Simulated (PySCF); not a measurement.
Here is a job for PySCF.
```python
from pyscf import gto, scf, dft, solvent

mol = gto.Mole()
mol.atom = '''
    B     0.695793   -0.043835    0.134767
    N    -0.547756    0.004244   -0.025597
    H     1.844051    0.059988   -0.111380
    H    -1.488725    0.129480   -0.383278
'''
mol.basis = '6-31+g*'
mol.charge = 1
mol.spin = 1
mol.verbose = 4
mol.build()

mf = dft.UKS(mol)
mf.xc = 'pbe0'
mf = mf.PCM()
mf.with_solvent.method = 'IEF-PCM'
mf.with_solvent.eps = 8.93
mf.with_solvent.lebedev_order = 41
mf.kernel()
mf.analyze()
```

Task: What does this run give for the <S^2>, total energy, number of basis functions, HOMO energy, nuclear repulsion energy?

Result: 
- <S^2> = 0.754
- total energy = -80.3786 Eh
- number of basis functions = 40
- HOMO energy = -12.42 eV
- nuclear repulsion energy = 23.5371 Eh

These values belong to the state on which the SCF converged, which isn't shown to be the lowest.

Task: Roughly what does it cost on one core?

Result: roughly 15 core-seconds.
